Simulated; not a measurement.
Reactions of C3H8SSi (`CS[SiH]1CC1`).

Computed with an electronic-structure code on PBE0-D4/def2-TZVP structures; ΔE is electronic, products minus reactants. CCSD(T)/CBS adds triple-zeta CCSD(T) − MP2 to the extrapolated MP2 energy (def2 sets, frozen cores). This one scheme is used for every species, atoms too. No spin–orbit coupling; open shells (•) take unrestricted orbitals. Spin–orbit coupling would lower the free atoms: a little for C, S, Si. For Br outer-core shells are correlated without core-valence functions, so the limit isn't a true one: a few kJ/mol of doubt a bond, and 10 to 20 or more in all where bonds break to atoms. Scalar relativity is left out up to krypton. Each species was taken in one conformer, which may not be the lowest.

Problem. Order these by ΔE at CCSD(T)/CBS, lowest first. (Best estimate.)
A. `CS[SiH]1CC1` → `C=C[SiH](C)S`
B. `CS[SiH]1CC1` + H₂S → `S[SiH]1CC1` + CH₃SH
C. `CS[SiH]1CC1` → 3 C• + 8 H• + S• + Si•
D. `CS[SiH]1CC1` + `C=C(O)Cl` → `C=C(Cl)OC` + `S[SiH]1CC1`
E. `CS[SiH]1CC1` → `CC1C[SiH2]S1`
F. `CS[SiH]1CC1` + HBr → `Br[SiH]1CC1` + CH₃SH
G. `CS[SiH]1CC1` → `[CH2]` (triplet) + `S[SiH]1CC1`
H. `CS[SiH]1CC1` → `C=C([SiH3])SC`

Solution. A (-1.03 eV), E (-0.79 eV), F (-0.35 eV), B (+0.02 eV), D (+0.32 eV), H (+0.53 eV), G (+4.38 eV), C (+49.43 eV).

Largest T1 diagnostic: 0.012, for `C=C([SiH3])SC`.

Wall-clock times of runs on species here (2 to 13 atoms): PBE0-D4/def2-TZVP relaxation (12 runs), 0.6 to 48 s each; PBE0-D4/def2-TZVP vibrational analysis (8 runs), 1.9 s to 6.3 min each. They ran on 2 to 4 threads of various AMD EPYC, Arm Neoverse and Intel Xeon processors (where recorded). Some hosts were shared, so the times are rough. The program was a development build.
